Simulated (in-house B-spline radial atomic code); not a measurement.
Mn⁺. Computed with a B-spline radial atomic code. Model: all-electron spherical atom, spin shells full or empty, radial basis limit, no spin-orbit coupling: exact exchange with a local potential (Slater, KLI or optimised effective potential, whose far tail is KLI's), no correlation.

Empty minority-spin level lies below the highest occupied level: each spin potential is zero at infinity, spin occupations fixed.

Exchange potential has not reached -1/r at the last radius.

The run also made RPA and GW results, which its time includes.

The Slater potential averages the orbital exchange potentials with the orbital densities as weights, KLI adds orbital constants, and the optimised effective potential minimises the exact-exchange energy among local potentials. So their energies lie above Hartree-Fock in the order OEP, KLI, Slater. All fall off as −1/r, unlike LDA and GGA exchange.

Command:
```bash
python run_gw.py task.json out
```
Settings (lengths in bohr, energies in hartree):
```
Z                      25
electrons              24
configuration          [Ar] 3d5 4s1
hamiltonian            nr
method                 kli
lmax                   9
spin_polarised         True
box_radius             23.78
intervals              74
ion_configuration      [Ar] 3d5
```

Cost of the run: 7.3 s on 1 thread of Intel(R) Xeon(R) Platinum 8488C (Sapphire Rapids), with other jobs on the host.

Given: hamiltonian non-relativistic; mean-field start exchange-only KLI.

Computed: energy above Hartree-Fock 12.036 millihartree; virial ratio -E/T less 1 0.000316.

| radius (bohr) | r times exchange potential up (hartree bohr) | r times exchange potential down (hartree bohr) |
| --- | --- | --- |
| 0.002 | -0.039023 | -0.040127 |
| 0.00249 | -0.048527 | -0.049901 |
| 0.0031 | -0.060314 | -0.062025 |
| 0.00386 | -0.074904 | -0.077034 |
| 0.00481 | -0.092977 | -0.095631 |
| 0.00599 | -0.11511 | -0.11842 |
| 0.00746 | -0.14211 | -0.14623 |
| 0.00928 | -0.17454 | -0.17967 |
| 0.0116 | -0.21406 | -0.22047 |
| 0.0144 | -0.25873 | -0.2667 |
| 0.0179 | -0.30958 | -0.31949 |
| 0.0223 | -0.36536 | -0.37772 |
| 0.0278 | -0.4224 | -0.43784 |
| 0.0346 | -0.47461 | -0.4939 |
| 0.0431 | -0.51508 | -0.53922 |
| 0.0537 | -0.53529 | -0.56558 |
| 0.0668 | -0.5319 | -0.56997 |
| 0.0832 | -0.52122 | -0.56918 |
| 0.104 | -0.55294 | -0.61293 |
| 0.129 | -0.65368 | -0.7268 |
| 0.161 | -0.78799 | -0.87675 |
| 0.2 | -0.894 | -1.0009 |
| 0.249 | -0.93258 | -1.0605 |
| 0.31 | -0.87582 | -1.0207 |
| 0.386 | -0.76746 | -0.87512 |
| 0.481 | -0.82062 | -0.80473 |
| 0.599 | -1.0554 | -1.0089 |
| 0.746 | -1.2641 | -1.2259 |
| 0.929 | -1.3587 | -1.3462 |
| 1.16 | -1.3157 | -1.3631 |
| 1.44 | ? | ? |
| 1.79 | -1.0069 | -1.2217 |
| 2.23 | -0.90731 | -1.1431 |
| 2.78 | -0.89555 | -1.0859 |
| 3.46 | -0.92199 | -1.0504 |
| 4.31 | ? | ? |
| 5.37 | -0.96718 | -1.0187 |

(1) What belongs in the row 1.44?

(2) What belongs in the row 4.31?

```json
{"occupied": "1s up", "level (hartree)": "-234.45", "Hartree-Fock level (hartree)": "-240.83"}
{"occupied": "1s down", "level (hartree)": "-235.01", "Hartree-Fock level (hartree)": "-240.83"}
{"occupied": "2s up", "level (hartree)": "-27.309", "Hartree-Fock level (hartree)": "-29.469"}
{"occupied": "2s down", "level (hartree)": "-27.731", "Hartree-Fock level (hartree)": "-29.331"}
{"occupied": "2p up", "level (hartree)": "-23.454", "Hartree-Fock level (hartree)": "-25.17"}
{"occupied": "2p down", "level (hartree)": "?", "Hartree-Fock level (hartree)": "?"}
{"occupied": "3s up", "level (hartree)": "?", "Hartree-Fock level (hartree)": "?"}
{"occupied": "3s down", "level (hartree)": "-3.6192", "Hartree-Fock level (hartree)": "-3.8939"}
{"occupied": "3p up", "level (hartree)": "-2.4972", "Hartree-Fock level (hartree)": "-3.0206"}
{"occupied": "3p down", "level (hartree)": "-2.5225", "Hartree-Fock level (hartree)": "-2.5186"}
{"occupied": "3d up", "level (hartree)": "-0.73924", "Hartree-Fock level (hartree)": "-0.93336"}
{"occupied": "4s up", "level (hartree)": "-0.54708", "Hartree-Fock level (hartree)": "-0.54401"}
```

(3) What belongs in the row 2p down?

(4) What belongs in the row 3s up?

```csv
empty,level (hartree)
3d down,-0.78217
4s down,?
4p down,-0.42809
4p up,-0.37672
5s down,?
5s up,-0.22891
4d down,-0.21777
4d up,-0.20236
5p down,-0.19202
```

(5) What belongs in the row 4s down?

(6) What belongs in the row 5s down?

## Answers

(1) r times exchange potential up (hartree bohr): -1.1725; r times exchange potential down (hartree bohr): -1.3064.

(2) r times exchange potential up (hartree bohr): -0.94883; r times exchange potential down (hartree bohr): -1.0301.

(3) level (hartree): -23.913; Hartree-Fock level (hartree): -25.039.

(4) level (hartree): -3.5995; Hartree-Fock level (hartree): -4.316.

(5) level (hartree): -0.61727.

(6) level (hartree): -0.24342.

The highest level, 4s up, differs from Hartree-Fock by -0.084 eV and the deepest, 1s down, by +158 eV: a local potential can match the highest level but can't give each shell its own exchange.
